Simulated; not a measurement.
Ionisation of neutral nobelium, [Rn] 5f14 7s2, to [Rn] 5f14 7s1 as the strength of local exchange is varied. All-electron calculation, scalar-relativistic Kohn-Sham, Slater X-alpha exchange (alpha = 2/3 is LDA exchange), no correlation, spin-polarised, spherical densities, point nucleus. Program: a radial shooting solver on a logarithmic mesh with Libxc functionals.

| alpha | E(No) (hartree) | exchange (hartree) | IE (eV) | -e of the level emptied (eV) | <r> of it (bohr) |
|---|---|---|---|---|---|
| 0.598 | -36507.2512 | -486.8760 | 5.564 | 3.142 (7s) | 3.889 |
| 0.639 | -36540.9935 | -520.7778 | 5.754 | 3.335 (7s) | 3.842 |
| 0.667 | -36564.0565 | -543.9682 | 5.886 | 3.470 (7s) | 3.811 |
| 0.81 | -36682.0874 | -662.8845 | 6.589 | 4.196 (7s) | 3.658 |
| 0.898 | -36754.9251 | -736.4618 | 7.044 | 4.673 (7s) | 3.570 |

NIST Atomic Spectra Database: 6.626 eV (measured). The Delta-SCF value meets it near alpha = 0.82.

Beside tabulated values, note that scalar-relativistic runs lack spin-orbit coupling.

Cost: 10 timed runs behind this needed 0.33 to 0.42 s of wall time each (median 0.37 s), on one thread (processor not recorded).
